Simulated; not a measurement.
Trend from Rf to Hs: ionisation energy by Delta-SCF between NIST ground configurations, and size. Method: scalar-relativistic Kohn-Sham, r2SCAN, spin-polarised, spherical densities, finite nucleus; open shells are filled with parallel spins first (spin-orbit coupling, left out, can overturn this in heavy ions); meta-GGA in the generalised Kohn-Sham scheme; Fermi nuclear charge, rms radius of each element as measured or else 0.836 A^(1/3) + 0.57 fm; computed with a radial shooting solver on a logarithmic mesh with Libxc functionals.

| species | configuration | IE (eV) | NIST (eV) | kind | -e(HOMO) (eV) | outermost | <r> outermost (bohr) |
|---|---|---|---|---|---|---|---|
| Rf | [Rn] 5f14 6d2 7s2 | 5.970 | 6.02 | theory | 2.540 (6d) | 7s | 3.41 |
| Db | [Rn] 5f14 6d3 7s2 | 7.342 | 6.8 | theory | 3.619 (6d) | 7s | 3.29 |
| Sg | [Rn] 5f14 6d4 7s2 | 8.654 | 7.8 | semi-emp. | 4.674 (6d) | 7s | 3.20 |
| Bh | [Rn] 5f14 6d5 7s2 | 9.915 | 7.7 | semi-emp. | 5.704 (6d) | 7s | 3.11 |
| Hs | [Rn] 5f14 6d6 7s2 | 7.530 | 7.6 | semi-emp. | 3.533 (6d) | 7s | 2.92 |

Reference values: NIST Atomic Spectra Database (exp. = measured, semi-emp. = semi-empirical, theory = theoretical value adopted there). Open shells are spherical and high-spin; term and fine-structure splittings are not resolved. Spin-orbit splitting is averaged out at the scalar-relativistic level.

Cost: 10 timed runs behind this needed 0.41 to 0.63 s of wall time each (median 0.51 s), on one thread (processor not recorded).
